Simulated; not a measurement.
Consider the cleavage of the Si–B bond: `BC[SiH2]BO` + H₂S → `BC[SiH2]S` + `BO`.

Calculated with an electronic-structure code (gas phase, PBE0-D4/def2-TZVP geometries, no zero-point term in ΔE). CCSD(T)/CBS is the MP2 limit (def2-TZVPP, def2-QZVPP) plus CCSD(T) − MP2 in def2-TZVPP, frozen cores. This one scheme is used for every species. DFT in def2-TZVPP. Each species was taken in one conformer, which may not be the lowest.

CCSD(T)/CBS gives -81.3 kJ/mol.

Problem. Another level gave -77.6 kJ/mol. Which?
A. B2PLYP/def2-TZVPP
B. r2SCAN/def2-TZVPP
C. PBE-D4/def2-TZVPP
D. MP2/def2-TZVPP

Solution. B. r2SCAN -77.6, B2PLYP -84.0, PBE-D4 -68.2, MP2/def2-TZVPP -89.0 kJ/mol.

Largest T1 diagnostic among the species: 0.014.

From PBE to PBE0 (25 % exact exchange), in def2-TZVPP and without D4, ΔE moves by −6.3 kJ/mol. In def2-TZVPP, CCSD(T) changes the Hartree–Fock value by +20.3 kJ/mol (the triples alone add +1.8 kJ/mol) and MP2 changes it by +10.1 kJ/mol.

CCSD(T)/CBS has its own doubt, a few kJ/mol and more with outer-core shells, so smaller differences from it don't rank the levels.

Wall times of runs on species here (3 to 13 atoms): PBE-D4/def2-TZVPP single point (4 runs), 0.2 to 4.1 s each; CCSD(T)/def2-TZVPP single point (4 runs), 0.3 s to 8.1 min each. They ran on 2 to 4 threads of Arm Neoverse V1 or Arm Neoverse V2 (where recorded). Some hosts were shared, so the times are rough. The program was a development build.
